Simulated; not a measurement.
Rn61+, configuration [Ar] 3d6.5 4d0.5 (fractional occupations, a model configuration).

All-electron calculation, scalar-relativistic Kohn-Sham, r2SCAN, spin-unpolarised, spherical densities, finite nucleus; meta-GGA in the generalised Kohn-Sham scheme; Fermi nuclear charge, rms radius 5.6915 fm. Program: a radial shooting solver on a logarithmic mesh with Libxc functionals.

Energy parts (hartree):
| part | energy |
|---|---|
| total | -19994.8784 |
| kinetic | 23355.9747 |
| electron-nucleus | -45865.5771 |
| Hartree | 2777.3837 |
| exchange-correlation | -262.6596 |

Orbitals (lengths in bohr, moments of r in powers of bohr; <r^-3> diverges for s and p1/2):
| orbital | occ. | eigenvalue (hartree) | <r^2> | <r^-3> | <r> | <1/r> |
|---|---|---|---|---|---|---|
| 1s | 2 | -3778.752 | 0.0003152 | - | 0.01504 | 109.3 |
| 2s | 2 | -810.6121 | 0.004709 | - | 0.06298 | 25.83 |
| 2p | 6 | -710.5606 | 0.004070 | 36200 | 0.05769 | 22.27 |
| 3s | 2 | -299.1863 | 0.02839 | - | 0.1577 | 9.918 |
| 3p | 6 | -270.2907 | 0.02915 | 9347 | 0.1587 | 8.910 |
| 3d | 6.5 | -245.0948 | 0.02350 | 1115 | 0.1424 | 8.325 |
| 4d | 0.5 | -130.0710 | 0.1069 | 416.1 | 0.3056 | 4.353 |

The highest occupied level is 4d at -3539.4 eV. The density falls to 0.001 e/bohr^3 at r = 0.71 bohr. Summed over all electrons, <r^2> = 0.4723 bohr^2, which gives a Langevin (diamagnetic) susceptibility term of -0.374 x 10^-6 cm^3/mol.

The run behind this needed 0.1 s (wall time) on one thread (processor not recorded).
